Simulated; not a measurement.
Isoelectronic series with 5 electrons, each ion in its NIST ground configuration. Method: scalar-relativistic Kohn-Sham, LDA (Slater exchange, Perdew-Wang correlation), spin-unpolarised, spherical densities, point nucleus; computed with a radial shooting solver on a logarithmic mesh with Libxc functionals. Total energies (hartree) and mean radii <r> (bohr):

| ion | configuration | E (hartree) | 2p | 2s | 1s |
|---|---|---|---|---|---|
| B | [He] 2s2 2p1 | -24.35062 | 2.289 | 1.965 | 0.3322 |
| Al8+ | [He] 2s2 2p1 | -203.25179 | 0.4739 | 0.5369 | 0.1200 |
| Sc16+ | [He] 2s2 2p1 | -560.50075 | 0.2681 | 0.3108 | 0.07277 |
| Cu24+ | [He] 2s2 2p1 | -1099.95865 | 0.1866 | 0.2177 | 0.05195 |
| Rb32+ | [He] 2s2 2p1 | -1827.65191 | 0.1426 | 0.1666 | 0.04016 |
| Rh40+ | [He] 2s2 2p1 | -2752.09752 | 0.1151 | 0.1340 | 0.03252 |
| I48+ | [He] 2s2 2p1 | -3884.83280 | 0.09611 | 0.1114 | 0.02714 |
| Pm56+ | [He] 2s2 2p1 | -5241.2162 | 0.08221 | 0.09458 | 0.02311 |
| Tm64+ | [He] 2s2 2p1 | -6841.6497 | 0.07156 | 0.08151 | 0.01996 |
| Ir72+ | [He] 2s2 2p1 | -8713.4949 | 0.06312 | 0.07095 | 0.01739 |
| At80+ | [He] 2s2 2p1 | -10894.2001 | 0.05623 | 0.06217 | 0.01524 |
| Np88+ | [He] 2s2 2p1 | -13436.7042 | 0.05049 | 0.05464 | 0.01338 |
| Md96+ | [He] 2s2 2p1 | -16419.5178 | 0.04562 | 0.04803 | 0.01174 |
| Mt104+ | [He] 2s2 2p1 | -19967.6541 | 0.04143 | 0.04204 | 0.01023 |

Time and hardware: 14 timed runs behind this took 0.04 to 0.05 s of wall time each (median 0.04 s), on one thread (processor not recorded).
